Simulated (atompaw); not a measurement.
# Cutoff test, Zn, PAW (atompaw)

* Element: zinc
* Generator: atompaw 4.2.0.5
* Type: PAW
* Functional: PBE
* Relativity: scalar-relativistic
* Frozen core: [Ne] 3s2
* Valence charge: 18
* Reference configuration: 3p6 3d10 4s1.5 4p0 (charge +0.5)
* Partial waves: 4s (bound): rc 2.20 bohr; 4s channel at 0.2 Ry: rc 2.20 bohr; 3p (bound): rc 0.80 bohr; 4p (bound, empty): rc 2.20 bohr; 3d (bound): rc 1.35 bohr; 3d channel at 3.2 Ry: rc 1.35 bohr; 4f channel at 0.1 Ry: rc 2.15 bohr; 4f channel at 2.55 Ry: rc 2.15 bohr
* Local potential: bessel scheme, radius 1.60 bohr
* Core correction: smooth core density matched at 1.75 bohr
* Augmentation charge: sinc compensation charge, radius 1.80 bohr; PAW radius 2.20 bohr; waves and projectors: custom rrkj gramschmidtortho

The pseudo-atom Hamiltonian at the reference potential is diagonalised in spherical Bessel functions j_l(qr) that vanish at 20 bohr, with q² up to the cutoff. All-electron valence levels (Ry): 4s -0.7233, 3p -6.4698, 4p -0.3118, 3d -1.0834.

Problem. How do the lowest levels (Ry) of each channel move with the cutoff, and are there ghosts?

Solution.

| cutoff (Ry) | s #1 | s #2 | p #1 | p #2 | p #3 | d #1 | d #2 | f #1 | f #2 | Σ f·Δε (mRy) |
| --- | --- | --- | --- | --- | --- | --- | --- | --- | --- | --- |
| 8 | -0.7232 | -0.1157 | -0.3118 | -0.0470 | 0.0583 | -0.0391 | 0.0397 | 0.0368 | 0.1494 | 47389.5 |
| 21 | -0.7233 | -0.1157 | -0.7731 | -0.3118 | -0.0470 | -0.0398 | 0.0386 | 0.0368 | 0.1493 | 44614.7 |
| 45 | -0.7233 | -0.1157 | -5.5021 | -0.3118 | -0.0470 | -1.0552 | -0.0331 | 0.0368 | 0.1493 | 6086.4 |
| 90 | -0.7233 | -0.1157 | -6.4335 | -0.3118 | -0.0470 | -1.0832 | -0.0333 | 0.0368 | 0.1493 | 218.5 |
| 160 | -0.7233 | -0.1157 | -6.4687 | -0.3118 | -0.0470 | -1.0834 | -0.0333 | 0.0368 | 0.1493 | 5.4 |
| 300 | -0.7233 | -0.1157 | -6.4695 | -0.3118 | -0.0470 | -1.0834 | -0.0333 | 0.0368 | 0.1493 | 0.4 |
| 400 | -0.7233 | -0.1157 | -6.4696 | -0.3118 | -0.0470 | -1.0834 | -0.0333 | 0.0368 | 0.1493 | 0.0 |

Result: no extra level below or beside the all-electron valence levels (s, p, d, f tested); 10 mRy is reached at 140 Ry and 1 mRy at 230 Ry.

The atompaw run behind this took 3.7 s (wall time) on one thread (processor not recorded).
